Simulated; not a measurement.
The mean radii <r> (bohr) of the occupied orbitals of an atom or ion are listed with their occupations. Method: non-relativistic Kohn-Sham, r2SCAN, spin-polarised, spherical densities, point nucleus; meta-GGA in the generalised Kohn-Sham scheme; computed with a radial shooting solver on a logarithmic mesh with Libxc functionals.

orbital  occ.      <r>
1s          2  0.01496
2s          2  0.06223
2p          6  0.05242
3s          2   0.1502
3p          6   0.1419
3d         10   0.1222
4s          2   0.2839

Name the element and its charge. Open shells, if any, are filled with parallel spins first.

Answer. Z = 101, mendelevium, charge +71: Md71+ in [Ar] 3d10 4s2. The 1s radius gives Z: for a bare nucleus <r> = 1.5/Z, 0.01485 bohr for Z = 101, and screening makes it slightly larger (0.01496 here). The occupations add up to 30, and the charge is Z minus that.

Timing: the calculation behind this took 0.21 s of wall time on one thread (processor not recorded).
